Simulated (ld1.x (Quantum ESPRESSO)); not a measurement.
The numbers below are computed, except where a source is named.
Pseudopotentials across the periodic table

Generated with ld1.x 7.5 (TM, RRKJ, ultrasoft, PAW), atompaw 4.2 or ONCVPSP 4.0.1. The cutoff is in Ry: for ld1.x and atompaw files where the sum of valence levels is converged to 10 mRy in a Bessel basis, for ONCV files where the hardest occupied wave has 1 mHa per electron of residual kinetic energy. The error is the largest all-electron minus pseudo excitation energy over each file’s own test configurations (ionisations up to +4, promotions, holes and added fractions of an electron), all of which were solved. The labels leave out finer settings (local radius, basis sizes, second energies), which also bear on the numbers. Spin-polarised tests are not counted. The rows are a selection from randomly drawn settings: files with unsolved tests, undetermined cutoffs or missed reference levels are left out.

A true bound ghost makes a file unfit for plane-wave use even where its test errors are small: the radial tests pick states by their node count and pass the ghost by.

```csv
element,potential,cutoff (Ry),largest error (meV),bound ghosts
P,"TM, PBE, fully relativistic, rc 1.35/1.50/1.30 (spd), local p, core correction yes, reference 3s1 3p4",18,+55,none
Ta,"TM, LDA (PZ), scalar-relativistic, rc 2.70/3.65/2.50 (spd), local s, core correction no, reference 5d3 6s2 6p0",25,+120,none
Po,"RRKJ, PBEsol, scalar-relativistic, rc 1.70/1.90/1.95 (spd), local smoothed, core correction yes, reference 5d10 6s2 6p4",45,+7.2,none
```

(1) Fill in the row for P: ultrasoft, PBE, non-relativistic, rc 1.60/1.75 (sp), local smoothed, core correction yes, reference 3s2 3p3.

(2) Fill in the row for Ru: ultrasoft, LDA (PZ), fully relativistic, rc 2.60/2.10/1.35 (spd), local smoothed, core correction yes, reference 4p6 4d5 5s0 5p0.

(3) Fill in the row for Ag: PAW, PBEsol, scalar-relativistic, rc 1.16/2.00/1.20 (spd), local smoothed, core correction yes, reference 4s2 4p6 4d8 5s0 5p0.

## Answers

(1) cutoff 15 Ry, largest error -46 meV, bound ghosts: none.

(2) cutoff 55 Ry, largest error -39 meV, bound ghosts: s.

(3) cutoff 80 Ry, largest error -30 meV, bound ghosts: none.

Run times: 6 timed runs behind this took 1 to 3 s of wall time each (median 1.5 s), on one thread (processor not recorded).
